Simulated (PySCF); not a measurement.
# Finite-field polarisability of At⁻ (astatine, charge -1)

[Rn], closed-shell 1S. Computed with PySCF 2.14 in aug-cc-pVTZ-PP with one added diffuse shell each of d, f type with ECP60MDF (6s5p5d3f, 67 functions), with scalar relativity through the core potential. Frozen: 5s2 5p6 5d10. Energy changes in a uniform field (μhartree):

| axis | F (au) | HF | MP2 | CCSD | CCSD(T) |
| --- | --- | --- | --- | --- | --- |
| x | 0.0016 | -95.488 | -104.165 | -103.276 | -105.767 |
| x | 0.0032 | -382.203 | -416.989 | -413.439 | -423.438 |

**Question.** Derive α along x at CCSD(T) from the two fields.

**Answer.** With ΔE = −αF²/2 − γF⁴/24, α = −(16 ΔE(F) − ΔE(2F))/(6F²) = 82.61 bohr³.

**Question.** And the mean polarisability at each level?

**Answer.** HF 74.58, MP2 81.36, CCSD 80.66, CCSD(T) 82.61 bohr³.

The polarisability of an anion needs two sets of diffuse s and p functions; this basis lacks them, so these values show the method and not the converged property.
